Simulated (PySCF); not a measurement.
Order these species by their calculated properties.

Species are written as SMILES; each is one conformer at its optimised geometry, gas phase, non-relativistic unless stated; the electronic structure was computed with PySCF and density fitting.

Dipoles, sizes and rotational constants follow the conformer. The torsions of the flexible species, by atom-mapped SMILES:
- `[N:1]#[C:2][C@@H:3]1[SiH2:4][CH2:5][C@@:6]12[CH2:7][C@H:8]2[OH:9]`: H–O9–C8–C7 133°
- `[N:1]#[C:2]/[CH:3]=[CH:4]/[C:5](=[O:6])[CH2:7][CH2:8][SiH3:9]`: C3–C4–C5–O6 4°, C4–C5–C7–C8 178°, C5–C7–C8–Si9 -68°
- `[N:1]#[C:2][CH2:3][SiH2:4][O:5][C@:6]12[CH2:7][C@H:8]1[CH2:9]2`: C2–C3–Si4–O5 180°, C3–Si4–O5–C6 -177°, Si4–O5–C6–C7 145°
- `[CH3:1][C:2](=[O:3])/[C:4](=[CH:5]\[C:6]#[N:7])[CH2:8][SiH3:9]`: C1–C2–C4–C5 -34°, C2–C4–C8–Si9 -78°
- `[SiH3:1][CH2:2]/[CH:3]=[N:4]/[c:5]1[cH:6][cH:7][cH:8][o:9]1`: Si1–C2–C3–N4 -101°, C3–N4–C5–C6 176°
- `[CH3:1][CH2:2][CH2:3][O:4][C:5]([F:6])([F:7])[CH2:8][F:9]`: C1–C2–C3–O4 -67°, C2–C3–O4–C5 180°, C3–O4–C5–F6 58°, O4–C5–C8–F9 -179°
- `[CH2:1]=[CH:2][CH2:3][C@:4]([SiH3:5])([C:6]#[N:7])[CH:8]=[O:9]`: C1–C2–C3–C4 -119°, C2–C3–C4–Si5 53°, C3–C4–C8–O9 -23°
- `[CH3:1][CH2:2][Si@:3]1([NH2:4])[SiH2:5][Si@H:6]([PH2:7])[SiH2:8]1`: C1–C2–Si3–N4 75°, H–N4–Si3–C2 -40°, H–N4–Si3–C2 178°, H–P7–Si6–Si5 -48°, H–P7–Si6–Si5 44°

The conformers of `CC[C@@H]1CCC[Si@]1(F)P`, `N#CCC1=C[SiH2]CCO1` and `CN[Si@@]1(P)C[SiH2][SiH2][SiH2]1` aren't listed.

(1) Rank by HOMO–LUMO gap, lowest first (PBE0/pcSseg-1 at GFN2-xTB geometries).
A. `CN[Si@@]1(P)C[SiH2][SiH2][SiH2]1`
B. `C[Si]1(C)CC(C#N)=CO1`
C. `CC[C@@H]1CCC[Si@]1(F)P`
D. `N#C/C=C/C(=O)CC[SiH3]`
E. `CC(=O)/C(=C\C#N)C[SiH3]`
F. `N#CCC1=C[SiH2]CCO1`
G. `[SiH2]1[C@H]([C@@]2([C@@H](C2)O)C1)C#N`
H. `N#CC[SiH2]O[C@]12C[C@H]1C2`

(2) Rank by HOMO energy, highest first (PBE0/pcSseg-1 at GFN2-xTB geometries).
A. `[SiH3]C/C=N/c1ccco1`
B. `CC[C@@H]1CCC[Si@]1(F)P`
C. `CCCOC(F)(F)CF`
D. `C(#N)[C@@H]1[SiH2]C[C@@]12C[C@H]2O`
E. `C(C(=O)/C=C/C#N)C[SiH3]`
F. `N#CCC1=C[SiH2]CCO1`
G. `CC(=O)/C(=C\C#N)C[SiH3]`

(3) Give the two extremes of that set in hartree.

(4) Rank by smallest rotational constant, highest first (GFN2-xTB).
A. `[C@@](C=O)(CC=C)([SiH3])C#N`
B. `C(C)[Si@]1(N)[SiH2][Si@H](P)[SiH2]1`
C. `C([SiH2]O[C@]12[C@H](C1)C2)C#N`
D. `N#C[C@@H]1[SiH2]C[C@@]12C[C@H]2O`

(5) By how much do the two ends of that ranking differ?

(6) Rank by dipole moment, lowest first (PBE0/pcSseg-1 at GFN2-xTB geometries).
A. `N#CC[SiH2]O[C@]12C[C@H]1C2`
B. `[SiH3]C/C=N/c1ccco1`
C. `CCCOC(F)(F)CF`
D. `N#C[C@@H]1[SiH2]C[C@@]12C[C@H]2O`
E. `CC(=O)/C(=C\C#N)C[SiH3]`
F. `C[Si]1(C)CC(C#N)=CO1`
G. `CC[Si@]1(N)[SiH2][Si@H](P)[SiH2]1`

(7) Give the two extremes of that set in atomic units.

Results:

(1) D (5.12 eV), E (5.35 eV), A (5.53 eV), B (6.24 eV), F (6.78 eV), H (6.96 eV), G (7.23 eV), C (7.41 eV).

(2) A (-6.08 eV), F (-7.14 eV), B (-7.46 eV), D (-7.66 eV), G (-7.91 eV), E (-8.11 eV), C (-9.05 eV).

(3) `CCCOC(F)(F)CF`: -0.333 Eh; `[SiH3]C/C=N/c1ccco1`: -0.223 Eh.

(4) A (1.001 GHz), D (0.912 GHz), C (0.542 GHz), B (0.466 GHz).

(5) By 0.535 GHz, between `C=CC[C@]([SiH3])(C#N)C=O` and `CC[Si@]1(N)[SiH2][Si@H](P)[SiH2]1`.

(6) B (0.98 D), G (2.87 D), C (3.17 D), E (3.43 D), A (3.79 D), D (4.58 D), F (5.51 D).

(7) `[SiH3]C/C=N/c1ccco1`: 0.38 au; `C[Si]1(C)CC(C#N)=CO1`: 2.17 au.

Run times: 12 timed runs behind this (PBE0/pcSseg-1 NMR shielding; inputs of 18 to 23 atoms) took 30 s to 2.2 min of wall time each (median 71 s), on one thread of various Arm Neoverse and Intel Xeon processors. The hosts were shared with other jobs, which can slow a run.
